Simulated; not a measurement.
Cost and result for the atomization energy of C$_{2}$H$_{5}$NSSi (`[SiH3]N=C=CS`) (10 atoms, 9 bonds).

```xyz
10

Si    2.025   -0.597   -0.162
N     0.419   -0.815    0.470
C    -0.587   -0.162    0.537
C    -1.726    0.493    0.627
S    -2.917    0.279   -0.644
H     2.215    0.762   -0.733
H     2.220   -1.627   -1.207
H     2.963   -0.816    0.963
H    -1.942    1.085    1.507
H    -2.671    1.397   -1.358
```

Total charge 0; spin multiplicity 1. The geometry is a stationary point of PBE0-D4/def2-TZVP. It is one conformer, not always the lowest. Program: an electronic-structure code. All runs use 4 threads of an Arm Neoverse V1 on a shared host. Times are those of one run each, without the atoms' runs, and a repeat can differ threefold. Electronic energies, without spin–orbit coupling; frozen cores. CCSD(T)/CBS adds CCSD(T) − MP2 in def2-TZVPP to the MP2 limit, and its time is that of the two runs behind it. T1 = 0.014. B3LYP takes the VWN-RPA correlation (the form of Gaussian; ORCA's B3LYP/G).

CCSD(T)/CBS is a level of theory with its own doubt, some kJ/mol a heavy atom from the limit and from the frozen cores, so smaller differences don't rank the functionals.

```json
{"level": "revPBE-D4/def2-TZVPP", "functions": "247", "wall time": "2 s", "atomization (kJ/mol)": "3663.8", "difference from CCSD(T)/CBS": "30.0", "per bond": "3.3"}
{"level": "BLYP-D4/def2-TZVPP", "functions": "247", "wall time": "2 s", "atomization (kJ/mol)": "3680.1", "difference from CCSD(T)/CBS": "46.3", "per bond": "5.1"}
{"level": "BHLYP-D4/def2-TZVPP", "functions": "247", "wall time": "2.9 s", "atomization (kJ/mol)": "3533.6", "difference from CCSD(T)/CBS": "-100.2", "per bond": "-11.1"}
{"level": "PBE0-D4/def2-TZVPP", "functions": "247", "wall time": "3 s", "atomization (kJ/mol)": "3666.2", "difference from CCSD(T)/CBS": "32.4", "per bond": "3.6"}
{"level": "CAM-B3LYP-D4/def2-TZVPP", "functions": "247", "wall time": "3.3 s", "atomization (kJ/mol)": "3665.0", "difference from CCSD(T)/CBS": "31.2", "per bond": "3.5"}
{"level": "CCSD(T)/def2-SVP", "functions": "103", "wall time": "3.8 s", "atomization (kJ/mol)": "3391.9", "difference from CCSD(T)/CBS": "-241.9", "per bond": "-26.9"}
{"level": "B3LYP-D4/def2-TZVPP (with forces)", "functions": "247", "wall time": "4.7 s", "atomization (kJ/mol)": "3666.0", "difference from CCSD(T)/CBS": "32.2", "per bond": "3.6"}
{"level": "r2SCANh-D4/def2-TZVPP", "functions": "247", "wall time": "5.5 s", "atomization (kJ/mol)": "3630.9", "difference from CCSD(T)/CBS": "-2.9", "per bond": "-0.3"}
{"level": "PBE-QIDH/def2-TZVPP", "functions": "247", "wall time": "5.5 s", "atomization (kJ/mol)": "3615.9", "difference from CCSD(T)/CBS": "-17.9", "per bond": "-2.0"}
{"level": "ωB97M-V/def2-TZVPP (with forces)", "functions": "247", "wall time": "12 s", "atomization (kJ/mol)": "3668.5", "difference from CCSD(T)/CBS": "34.7", "per bond": "3.8"}
{"level": "MP2/def2-QZVPP", "functions": "461", "wall time": "19 s", "atomization (kJ/mol)": "3659.5", "difference from CCSD(T)/CBS": "25.7", "per bond": "2.9"}
{"level": "CCSD(T)/def2-TZVPP", "functions": "247", "wall time": "110 s", "atomization (kJ/mol)": "3522.2", "difference from CCSD(T)/CBS": "-111.6", "per bond": "-12.4"}
{"level": "CCSD(T)/CBS(def2)", "functions": "–", "wall time": "2.2 min", "atomization (kJ/mol)": "3633.8", "difference from CCSD(T)/CBS": "0.0", "per bond": "0.0"}
```

From r2SCAN to r2SCAN0 (25 % exact exchange), in def2-TZVPP and without D4, the atomization energy moves by −76.3 kJ/mol: exact exchange takes away binding that semilocal exchange gives to molecules. The D4 term adds +35.4 kJ/mol with B3LYP and +18.7 kJ/mol with PBE0; it sums over pairs of atoms, weighted by their polarisabilities, and B3LYP, whose exchange is more repulsive, gets the larger term. In def2-TZVPP, CCSD(T) changes the Hartree–Fock value by +982.9 kJ/mol (the triples alone add +72.2 kJ/mol) and MP2 changes it by +1053.8 kJ/mol; breaking electron pairs costs correlation energy, which Hartree–Fock lacks.
